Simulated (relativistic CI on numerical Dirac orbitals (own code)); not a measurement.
# One change at a time: Ac6+

Base calculation: Dirac-Coulomb-Breit CI, separate exchange-only KLI orbitals for each configuration, a model potential for QED, unscaled Slater integrals.

Configurations in the expansion (outside the closed core [Xe] 4f14): 5d¹⁰6s²6p³, 5d¹⁰6s6p⁴, 5d¹⁰6s²6p²6d, 5d¹⁰6s²6p²5f, 5d¹⁰6p⁵, 5d¹⁰6s²6p²6f, 5d¹⁰6s6p³6d, 5d¹⁰6s²6p²7s, 5d¹⁰6s²6p5f6d, 5d¹⁰6s²6p²6g, 5d¹⁰6s²6p²7p, 5d¹⁰6s6p³5f, 5d¹⁰6s6p³6f, 5d¹⁰6s6p²5f², 5d¹⁰6s²6p²7d, 5d¹⁰6s²6p²8s, 5d¹⁰6p⁴5f, 5d¹⁰6s²6p5f7s, 5d¹⁰6s6p³6g, 5d⁹6s²6p³5f, 5d¹⁰6s²6p5f5g, 5d¹⁰6s²6p6d6f, 5d¹⁰6s6p²6d², 5d¹⁰6s²6p²8p, 5d¹⁰6s²6p²5g, 5d¹⁰6p⁴7s, 5d¹⁰6s6p³7s, 5d¹⁰6s²6p5f², 5d¹⁰6s²5f²6d, 5d¹⁰6s²5f³, 5d¹⁰6s²5f²6f, 5d¹⁰6s6p5f²6d, 5d¹⁰6s²5f²7s, 5d¹⁰6s²6p6d², 5d¹⁰6s²6d³, 5d¹⁰6s²5f6d², 5d¹⁰6s²6d²6f, 5d¹⁰6s6p6d³, 5d¹⁰6s²6d²7s, 5d¹⁰6p³5f², 5d¹⁰6p²5f²6d, 5d¹⁰6p²5f³, 5d¹⁰6p²5f²6f, 5d¹⁰6p²5f²7s, 5d¹⁰6s²6p6f², 5d¹⁰6s²6d6f², 5d¹⁰6s²5f6f², 5d¹⁰6s²6f³, 5d¹⁰6s6p6d6f², 5d¹⁰6s²6f²7s. Double excitations out of closed p, d and f shells are left out; levels of such configurations are missing from the list, as are those of other unlisted configurations, and high levels can miss mixing partners. These lack a partner that the ground configuration has and come out too high: 5d⁹6s²6p³5f, 5d¹⁰6s²6p²6g, 5d¹⁰6s²6p²7p, 5d¹⁰6s6p³5f, 5d¹⁰6s6p³6f.

Variants: (1) one mean potential for all configurations. Shifts of the energy above 5d¹⁰6s²6p³ ²P°3/2, in cm⁻¹, for the lowest level and the first level of each name with at least 55 % of one term (blank where a level changes its place among those of its configuration and J or its character, or is not in the variant):

```csv
Level,Base,Δ(1)
5d¹⁰6s²6p³ ²P°3/2,0.0,0.0
5d¹⁰6s²6p³ ²D°5/2,64808.8,-78.5
5d¹⁰6s²6p³ ²P°1/2,78691.1,-76.8
5d¹⁰6s6p⁴ ⁴P5/2,178331.8,-43.3
5d¹⁰6s²6p²5f ⁴G°9/2,201597.1,+997.0
5d¹⁰6s²6p²5f ⁴F°3/2,202258.4,+1082.8
5d¹⁰6s²6p²5f ⁴D°1/2,217389.6,+1048.6
5d¹⁰6s²6p²5f ²D°3/2,223943.6,+954.0
5d¹⁰6s²6p²6d ⁴F7/2,243130.4,-91.7
5d¹⁰6s²6p²5f ²P°1/2,279377.9,+567.9
```

At this charge configurations can still be misplaced by up to about 7 % of their energy. Levels and lines within the n = 5 or 6 shells can be off by up to 10 % or somewhat more, and those that change n by about 2 %, since core polarisation is missing. Levels that differ in their count of f electrons can be misplaced by several ten thousand cm⁻¹, since the correlation energy of f electrons is missing or only estimated; rates across such gaps can be off by orders of magnitude.

Ionisation energy from the two ground configurations alone: base 78.86 eV. The NIST ASD value (theoretical) is 79 eV.

LS names give the leading component of a level, which can be under half, so a name can repeat, a term be missing and a line seem to break the LS rules.

Run times: of two timed runs behind this, the shorter needed 20 s of wall time and the longer 27 s, on one thread of Intel Xeon Platinum 8259CL (Skylake/Cascade Lake). The hosts were shared, so the times are rough.
